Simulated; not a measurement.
System: C5H11O, net charge 0, doublet state. It need not be the lowest isomer of its formula. 
Structure (B3LYP-D3(BJ)/def2-TZVP minimum search):
SMILES: C[C](C)CCO
```xyz
17

C     -1.6276     0.7875     1.1536
C     -1.1009     0.0285    -0.0156
C     -1.6617    -1.3235    -0.2949
C      0.2006     0.4286    -0.6293
C      1.4139    -0.1123     0.1304
O      2.5896     0.3308    -0.5431
H     -2.7202     0.7498     1.1976
H     -1.3216     1.8355     1.1274
H     -1.2706     0.3749     2.1115
H     -2.7538    -1.3271    -0.2275
H     -1.3784    -1.6827    -1.2866
H     -1.3102    -2.0766     0.4293
H      0.2689     0.0652    -1.6591
H      0.2923     1.5183    -0.6620
H      1.3966     0.2549     1.1638
H      1.3729    -1.2080     0.1600
H      3.3614    -0.0029    -0.0749
```
Charge 0, spin multiplicity 2.

Total electronic energies in hartree. Correlated levels leave the core frozen unless marked. Open shells are spin-unrestricted. Spin-orbit coupling is left out. Non-relativistic. CBS marks a two-point X^-3 extrapolation of the correlation energy; Hartree-Fock from the larger set. The bracket is a focal-point correction in the basis named.

```
level                                                     program  energy (Eh)
-------------------------------------------------  --------------  -----------
PBE-D3(BJ)/def2-TZVPD                             unnamed + dftd3   -272.07564
B3LYP/def2-TZVPD                                          unnamed   -272.43492
PBE0/STO-3G                                               unnamed   -268.61243
HSE06-D4/def2-TZVPD                               unnamed + dftd4   -272.09326
LC-wPBE/def2-TZVPD                                        unnamed   -272.26274
wB97M-V/def2-TZVPD                                        unnamed   -272.28143
MP2/cc-pVDZ                                               unnamed   -271.45676
SCS-MP2/6-31G                                             unnamed   -271.00553
RI-MP2/CBS(cc-pVTZ,cc-pVQZ)+[CCSD(T)-MP2]/cc-pVTZ         unnamed    -271.9942
```

Totals of different functionals don't rank their quality; only differences between species are comparable.
